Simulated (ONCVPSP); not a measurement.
How hard is this Pa (Z = 91) ONCV potential?

- Element: Pa
- Generator: ONCVPSP 4.0.1
- Type: optimised norm-conserving Vanderbilt (ONCV)
- Functional: PBEsol
- Relativity: scalar-relativistic
- Frozen core: [Xe] 4f14 5d10
- Valence charge: 13
- Reference configuration: 5f2 6s2 6p6 6d1 7s2
- Partial waves: 6s+7s: rc 2.45 bohr, ncon 4, nbas 7, qcut 4.7 1/bohr, 3 projectors, debl 2.2 Ha; 6p: rc 1.90 bohr, ncon 4, nbas 8, qcut 4.4 1/bohr, 1 projector; 6d: rc 3.60 bohr, ncon 3, nbas 8, qcut 5 1/bohr, 2 projectors, debl 3.5 Ha; 5f: rc 1.70 bohr, ncon 4, nbas 9, qcut 10.3 1/bohr, 2 projectors, debl 1 Ha
- Local potential: polynomial inside 1.40 bohr (lpopt 5, dvloc0 0 Ha)
- Core correction: Teter function, fcfact 4, rcfact 1.3

Question: For each optimised wave give the share of its norm inside rc, the residual kinetic energy above qcut (Ha) and the cutoffs (Ha) for errors of 10, 1, 0.1 and 0.01 mHa per electron.

Answer:

```csv
wave,norm inside rc,residual KE,10 mHa,1 mHa,0.1 mHa,0.01 mHa
6s,0.961,1.5e-05,6.2,8.2,9.8,13.0
7s,0.083,2.6e-05,4.8,8.0,10.0,15.1
s projector 3,0.145,7.1e-04,8.1,10.8,17.9,31.7
6p,0.565,3.4e-03,7.8,20.5,53.3,62.9
6d,0.652,4.0e-10,3.2,4.6,5.8,6.8
d projector 2,0.207,1.6e-06,6.0,9.6,10.8,11.7
5f,0.650,7.5e-07,32.2,39.0,44.2,48.2
f projector 2,0.141,6.4e-07,30.8,38.3,44.2,48.6
```

The occupied waves need 39 Ha and 53 Ha for 1 and 0.1 mHa. Note: ghosts flagged at negative energy: p at -25.7 eV; GHOST(+) flagged for s at 4.3 eV, d at 118.3 eV. A true bound ghost makes a file unfit for plane-wave use. 2 of 4 tests not solved or not reliable.

Timing: the ONCVPSP run behind this took 8.9 s of wall time on one thread (processor not recorded).
